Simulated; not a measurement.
# Nudged elastic band run: ClFH₄Sn

The input (input.yaml):

```yaml
crystal:
  periodic: [false, false, false]
  atoms:
    - { symbol: Sn, position_ang: [-0.309633, -0.213645, 0.033235] }
    - { symbol: H, position_ang: [-0.570921, -0.537778, 1.688314] }
    - { symbol: Cl, position_ang: [2.083586, -0.027219, -0.251798] }
    - { symbol: H, position_ang: [-0.975445, 1.24489, -0.551954] }
    - { symbol: H, position_ang: [-0.706215, -1.554971, -0.96224] }
    - { symbol: F, position_ang: [1.09891, 2.089294, 1.617546] }
    - { symbol: H, position_ang: [1.750317, 1.618929, 1.133096] }
basis:
  gaussian: { orbitals: def2-SVP }
hamiltonian:
  xc: b3lyp
neb:
  order_check: false
  images: 5
  f_tol: 0.03
  max_iterations: 60
  final_atoms:
    - { symbol: Sn, position_ang: [0.13034411, 0.31112756, -0.86542846] }
    - { symbol: H, position_ang: [0.35440308, 0.32329527, 3.80527707] }
    - { symbol: Cl, position_ang: [2.1993012, -0.00638063, -1.94312266] }
    - { symbol: H, position_ang: [-0.78608972, 1.4554456, -1.74228343] }
    - { symbol: H, position_ang: [-0.52613602, -1.21472769, -0.46544105] }
    - { symbol: F, position_ang: [0.5607282, 1.17648406, 0.8273249] }
    - { symbol: H, position_ang: [0.43804815, 0.57425583, 3.08987263] }
  initial_path:
    images:
      - { positions_ang: [[-0.309633, -0.213645, 0.033235], [-0.570921, -0.537778, 1.688314], [2.083586, -0.027219, -0.251798], [-0.975445, 1.24489, -0.551954], [-0.706215, -1.554971, -0.96224], [1.09891, 2.089294, 1.617546], [1.750317, 1.618929, 1.133096]] }
      - { positions_ang: [[-0.1958037, -0.13850753, 0.01011777], [-0.40943005, -0.38837641, 1.80823269], [2.17090052, 0.01554716, -0.40292636], [-0.91318137, 1.3097492, -0.56606492], [-0.71011187, -1.5020117, -0.88420868], [1.09470203, 1.96542609, 1.34262788], [1.33352343, 1.35767321, 1.39842061]] }
      - { positions_ang: [[-0.08197441, -0.06337006, -0.01299946], [-0.2479391, -0.23897483, 1.92815139], [2.25821505, 0.05831331, -0.55405471], [-0.85091773, 1.3746084, -0.58017583], [-0.71400873, -1.44905241, -0.80617737], [1.09049406, 1.84155818, 1.06770975], [0.91672987, 1.09641741, 1.66374523]] }
      - { positions_ang: [[0.03185489, 0.0117674, -0.03611669], [-0.08644815, -0.08957324, 2.04807008], [2.34552957, 0.10107947, -0.70518307], [-0.7886541, 1.43946759, -0.59428675], [-0.7179056, -1.39609311, -0.72814605], [1.08628608, 1.71769026, 0.79279163], [0.4999363, 0.83516162, 1.92906984]] }
      - { positions_ang: [[0.06468463, 0.11155412, -0.31255394], [0.06050226, 0.0480496, 2.63380574], [2.29678678, 0.06525944, -1.1178296], [-0.78779931, 1.4447936, -0.97695231], [-0.6539824, -1.33563797, -0.64057772], [0.91110012, 1.5372882, 0.80430272], [0.47930692, 0.74819302, 2.31600411]] }
      - { positions_ang: [[0.09751437, 0.21134084, -0.5889912], [0.20745267, 0.18567243, 3.2195414], [2.24804399, 0.0294394, -1.53047613], [-0.78694451, 1.4501196, -1.35961787], [-0.59005921, -1.27518283, -0.55300938], [0.73591416, 1.35688613, 0.81581381], [0.45867753, 0.66122442, 2.70293837]] }
      - { positions_ang: [[0.13034411, 0.31112756, -0.86542846], [0.35440308, 0.32329527, 3.80527707], [2.1993012, -0.00638063, -1.94312266], [-0.78608972, 1.4554456, -1.74228343], [-0.52613602, -1.21472769, -0.46544105], [0.5607282, 1.17648406, 0.8273249], [0.43804815, 0.57425583, 3.08987263]] }
```

Launched with:

```bash
$ dft run input.yaml --threads 2 --pin off --max-ram 3072MiB --backend cpu --events-out ev --progress --plain --runs-dir out
```

Output, in part (warnings, iteration lines, the closing report on the highest movable image, with atoms numbered from 0):

```
NEB end point (image 0): max|allowed force component| = 1.529e-2 eV/Å (the criterion of neb.relax_end_points is 1.000e-2)
NEB end point (image 6): max|allowed force component| = 2.219e-2 eV/Å (the criterion of neb.relax_end_points is 1.000e-2)
NEB iter   1: max|band force component| = 4.538e1 eV/Å  barrier→ = 5.0398 eV  barrier← = 5.1608 eV  Δτ_max = 0.2000 Å  (174 SCF iters)
NEB iter   2: max|band force component| = 2.513e0 eV/Å  barrier→ = 2.0681 eV  barrier← = 2.1892 eV  Δτ_max = 0.2000 Å  (151 SCF iters)
NEB iter   3: max|band force component| = 1.719e0 eV/Å  barrier→ = 1.3968 eV  barrier← = 1.5178 eV  Δτ_max = 0.2000 Å  (138 SCF iters)
NEB iter   4: max|band force component| = 1.499e0 eV/Å  barrier→ = 1.1808 eV  barrier← = 1.3019 eV  Δτ_max = 0.2000 Å  (143 SCF iters)
NEB iter   5: max|band force component| = 5.091e-1 eV/Å  barrier→ = 1.0619 eV  barrier← = 1.1829 eV  Δτ_max = 0.2000 Å  (138 SCF iters)
NEB iter   6: max|band force component| = 3.278e0 eV/Å  barrier→ = 1.0324 eV  barrier← = 1.1534 eV  Δτ_max = 0.0958 Å  (145 SCF iters)
NEB iter   7: max|band force component| = 6.486e-1 eV/Å  barrier→ = 0.9452 eV  barrier← = 1.0662 eV  CI = image 3  Δτ_max = 0.2000 Å  (140 SCF iters)
NEB iter   8: max|band force component| = 1.225e0 eV/Å  barrier→ = 1.0669 eV  barrier← = 1.1879 eV  CI = image 3  Δτ_max = 0.1058 Å  (133 SCF iters)
NEB iter   9: max|band force component| = 1.897e0 eV/Å  barrier→ = 1.4617 eV  barrier← = 1.5827 eV  CI = image 3  Δτ_max = 0.1936 Å  (132 SCF iters)
NEB iter  10: max|band force component| = 7.705e-1 eV/Å  barrier→ = 1.4158 eV  barrier← = 1.5368 eV  CI = image 3  Δτ_max = 0.1945 Å  (142 SCF iters)
NEB iter  11: max|band force component| = 1.091e0 eV/Å  barrier→ = 1.4142 eV  barrier← = 1.5352 eV  CI = image 3  Δτ_max = 0.0988 Å  (140 SCF iters)
NEB iter  12: max|band force component| = 1.625e-1 eV/Å  barrier→ = 1.4037 eV  barrier← = 1.5247 eV  CI = image 3  Δτ_max = 0.1871 Å  (129 SCF iters)
NEB iter  13: max|band force component| = 1.720e-1 eV/Å  barrier→ = 1.3990 eV  barrier← = 1.5200 eV  CI = image 3  Δτ_max = 0.0900 Å  (124 SCF iters)
NEB iter  14: max|band force component| = 7.537e-2 eV/Å  barrier→ = 1.3978 eV  barrier← = 1.5188 eV  CI = image 3  Δτ_max = 0.0412 Å  (126 SCF iters)
NEB iter  15: max|band force component| = 2.685e-1 eV/Å  barrier→ = 1.3966 eV  barrier← = 1.5176 eV  CI = image 3  Δτ_max = 0.0205 Å  (124 SCF iters)
NEB iter  16: max|band force component| = 4.161e-2 eV/Å  barrier→ = 1.3954 eV  barrier← = 1.5164 eV  CI = image 3  Δτ_max = 0.0411 Å  (114 SCF iters)
NEB iter  17: max|band force component| = 7.019e-2 eV/Å  barrier→ = 1.3928 eV  barrier← = 1.5138 eV  CI = image 3  Δτ_max = 0.0207 Å  (135 SCF iters)
NEB iter  18: max|band force component| = 7.876e-2 eV/Å  barrier→ = 1.3914 eV  barrier← = 1.5124 eV  CI = image 3  Δτ_max = 0.0205 Å  (119 SCF iters)
NEB iter  19: max|band force component| = 8.138e-2 eV/Å  barrier→ = 1.3899 eV  barrier← = 1.5109 eV  CI = image 3  Δτ_max = 0.0411 Å  (125 SCF iters)
NEB iter  20: max|band force component| = 7.834e-2 eV/Å  barrier→ = 1.3866 eV  barrier← = 1.5076 eV  CI = image 3  Δτ_max = 0.0820 Å  (135 SCF iters)
NEB iter  21: max|band force component| = 7.403e-2 eV/Å  barrier→ = 1.3794 eV  barrier← = 1.5004 eV  CI = image 3  Δτ_max = 0.0819 Å  (138 SCF iters)
NEB iter  22: max|band force component| = 6.740e-2 eV/Å  barrier→ = 1.3723 eV  barrier← = 1.4934 eV  CI = image 3  Δτ_max = 0.1196 Å  (139 SCF iters)
NEB iter  23: max|band force component| = 7.206e-2 eV/Å  barrier→ = 1.3656 eV  barrier← = 1.4866 eV  CI = image 3  Δτ_max = 0.1227 Å  (135 SCF iters)
NEB iter  24: max|band force component| = 6.827e-2 eV/Å  barrier→ = 1.3594 eV  barrier← = 1.4804 eV  CI = image 3  Δτ_max = 0.1472 Å  (134 SCF iters)
NEB iter  25: max|band force component| = 5.910e-2 eV/Å  barrier→ = 1.3509 eV  barrier← = 1.4719 eV  CI = image 3  Δτ_max = 0.1426 Å  (138 SCF iters)
NEB iter  26: max|band force component| = 6.531e-2 eV/Å  barrier→ = 1.3430 eV  barrier← = 1.4640 eV  CI = image 3  Δτ_max = 0.1033 Å  (138 SCF iters)
NEB iter  27: max|band force component| = 8.990e-2 eV/Å  barrier→ = 1.3374 eV  barrier← = 1.4585 eV  CI = image 3  Δτ_max = 0.0518 Å  (138 SCF iters)
NEB iter  28: max|band force component| = 6.533e-2 eV/Å  barrier→ = 1.3339 eV  barrier← = 1.4549 eV  CI = image 3  Δτ_max = 0.0525 Å  (141 SCF iters)
NEB iter  29: max|band force component| = 5.521e-2 eV/Å  barrier→ = 1.3312 eV  barrier← = 1.4522 eV  CI = image 3  Δτ_max = 0.0526 Å  (134 SCF iters)
NEB iter  30: max|band force component| = 4.606e-2 eV/Å  barrier→ = 1.3289 eV  barrier← = 1.4499 eV  CI = image 3  Δτ_max = 0.0527 Å  (140 SCF iters)
NEB iter  31: max|band force component| = 4.528e-2 eV/Å  barrier→ = 1.3278 eV  barrier← = 1.4488 eV  CI = image 3  Δτ_max = 0.0262 Å  (134 SCF iters)
NEB iter  32: max|band force component| = 3.388e-2 eV/Å  barrier→ = 1.3266 eV  barrier← = 1.4476 eV  CI = image 3  Δτ_max = 0.0262 Å  (130 SCF iters)
NEB iter  33: max|band force component| = 3.046e-2 eV/Å  barrier→ = 1.3262 eV  barrier← = 1.4472 eV  CI = image 3  Δτ_max = 0.0262 Å  (136 SCF iters)
NEB iter  34: max|band force component| = 3.311e-2 eV/Å  barrier→ = 1.3260 eV  barrier← = 1.4470 eV  CI = image 3  Δτ_max = 0.0262 Å  (123 SCF iters)
NEB iter  35: max|band force component| = 3.241e-2 eV/Å  barrier→ = 1.3259 eV  barrier← = 1.4470 eV  CI = image 3  Δτ_max = 0.0262 Å  (123 SCF iters)
NEB iter  36: max|band force component| = 3.712e-2 eV/Å  barrier→ = 1.3259 eV  barrier← = 1.4469 eV  CI = image 3  Δτ_max = 0.0262 Å  (130 SCF iters)
NEB iter  37: max|band force component| = 3.591e-2 eV/Å  barrier→ = 1.3258 eV  barrier← = 1.4469 eV  CI = image 3  Δτ_max = 0.0262 Å  (123 SCF iters)
NEB iter  38: max|band force component| = 4.306e-2 eV/Å  barrier→ = 1.3257 eV  barrier← = 1.4468 eV  CI = image 3  Δτ_max = 0.0261 Å  (130 SCF iters)
NEB iter  39: max|band force component| = 3.817e-2 eV/Å  barrier→ = 1.3257 eV  barrier← = 1.4468 eV  CI = image 3  Δτ_max = 0.0524 Å  (119 SCF iters)
NEB iter  40: max|band force component| = 4.038e-2 eV/Å  barrier→ = 1.3257 eV  barrier← = 1.4468 eV  CI = image 3  Δτ_max = 0.0261 Å  (123 SCF iters)
NEB iter  41: max|band force component| = 1.960e-2 eV/Å  barrier→ = 1.3257 eV  barrier← = 1.4468 eV  CI = image 3  Δτ_max = 0.0000 Å  (242 SCF iters)
Total energy: -21131.65090726 eV, -776.5738472944 hartree
Atom 0 at     0.168555     0.178519    -0.120575 Å, force    -0.000184    -0.000326    -0.000544 eV/Å
Atom 1 at    -0.667690     0.517434     1.682430 Å, force     0.000272     0.000185    -0.000159 eV/Å
Atom 2 at     2.160844     0.279322    -1.424314 Å, force    -0.000103    -0.000017     0.000101 eV/Å
Atom 3 at    -0.845380     1.327171    -0.874917 Å, force    -0.000125     0.000006     0.000085 eV/Å
Atom 4 at    -0.143353    -1.497425    -0.019154 Å, force    -0.000134    -0.000036    -0.000017 eV/Å
Atom 5 at     1.381224     0.985390     1.554617 Å, force     0.002547     0.000837     0.000026 eV/Å
Atom 6 at     0.316400     0.829090     1.908113 Å, force    -0.002273    -0.000649     0.000508 eV/Å
Dipole moment:    -0.592184    -0.133229     0.045592 e Å
```

It converged. Neighbouring images differ by up to 1.4 eV, so the band resolves the path poorly. A vibrational analysis at the climbing image gives one clearly imaginary mode, 1018i cm⁻¹: a first-order saddle point. The orbitals stay closed-shell, which can raise the energy where a bond breaks towards radicals; this wasn't checked here.

Final band (atoms are numbered from 1 in the order of the input):

```
image  path coordinate (Å)  energy (kJ/mol)  Sn1–H2 (Å)  F6–H7 (Å)  Sn1–F6 (Å)
    0                 0.00              0.0        1.71       0.94        3.13
    1                 1.39              9.9        1.70       0.93        3.42
    2                 2.78             41.6        1.74       0.93        3.28
    3                 4.16            127.9        2.02       1.13        2.22
    4                 5.60             -7.5        3.14       2.20        1.95
    5                 7.04            -11.2        4.22       2.35        1.95
    6                 8.47            -11.7        4.68       2.34        1.95
```

The run took 4.5 min on 2 threads of AMD EPYC 7R43 64-Core Processor (Zen 3) (shared host), peak memory 0.18 GiB.
